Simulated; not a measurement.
Values are calculated unless marked as measured or tabulated.
Tb+, 64 electrons, occupied as [Xe] 4f9 6s1. Code: a radial shooting solver on a logarithmic mesh with Libxc functionals. Model: scalar-relativistic Kohn-Sham, LDA (Slater exchange, Perdew-Wang correlation), spin-unpolarised, spherical densities, point nucleus.

Normalised radial functions P(r) = r R(r), r in bohr:

r,4s,5s
0.0009005,0.1011,0.0409
0.001048,0.1143,0.0462
0.00122,0.1290,0.0522
0.001432,0.1463,0.0592
0.001667,0.1644,0.0665
0.001941,0.1841,0.0745
0.00226,0.2056,0.0832
0.002631,0.2286,0.0925
0.003062,0.2529,0.1023
0.003565,0.2782,0.1125
0.00415,0.3039,0.1229
0.00487,0.3304,0.1337
0.00567,0.3541,0.1432
0.006601,0.3748,0.1516
0.007684,0.3905,0.1579
0.008946,0.3989,0.1613
0.01041,0.3973,0.1606
0.01212,0.3825,0.1545
0.01411,0.3511,0.1418
0.01656,0.2967,0.1196
0.01928,0.2218,0.0892
0.02245,0.1230,0.0491
0.02613,0.0013,-0.0003
0.03042,-0.1390,-0.0571
0.03542,-0.2889,-0.1177
0.04123,-0.4342,-0.1763
0.048,-0.5552,-0.2248
0.05633,-0.6297,-0.2539
0.06557,-0.6240,-0.2502
0.07634,-0.5230,-0.2073
0.08887,-0.3186,-0.1222
0.1035,-0.0231,-0.0007
0.1204,0.3238,0.1402
0.1402,0.6554,0.2718
0.1632,0.8869,0.3577
0.1916,0.9320,0.3606
0.223,0.7325,0.2594
0.2596,0.3035,0.0647
0.3022,-0.2785,-0.1815
0.3518,-0.8811,-0.4090
0.4096,-1.3565,-0.5385
0.4768,-1.5944,-0.5110
0.5551,-1.5640,-0.3124
0.6514,-1.3027,0.0368
0.7584,-0.9485,0.4169
0.8829,-0.6007,0.7501
1.028,-0.3291,0.9639
1.197,-0.1543,1.0260
1.393,-0.0610,0.9483
1.622,-0.0200,0.7753
1.888,-0.0053,0.5642
2.215,-0.0010,0.3556
2.579,-0.0002,0.2019
3.002,0.0000,0.1002
3.495,0.0000,0.0429
4.069,0.0000,0.0155
4.737,0.0000,0.0046
5.515,0.0000,0.0011
6.42,0.0000,0.0002
7.534,0.0000,0.0000
8.771,0.0000,0.0000
10.21,0.0000,0.0000
11.89,0.0000,0.0000

4s: eigenvalue -383.08 eV, 3 radial nodes at r = 0.0262, 0.105, 0.282 bohr, <r> = 0.542 bohr, 90 % of the charge inside 0.779 bohr. 5s: eigenvalue -54.126 eV, 4 radial nodes at r = 0.0261, 0.104, 0.271, 0.642 bohr, <r> = 1.33 bohr, 90 % of the charge inside 1.92 bohr.

Timing: the calculation behind this took 0.19 s on one thread (processor not recorded).
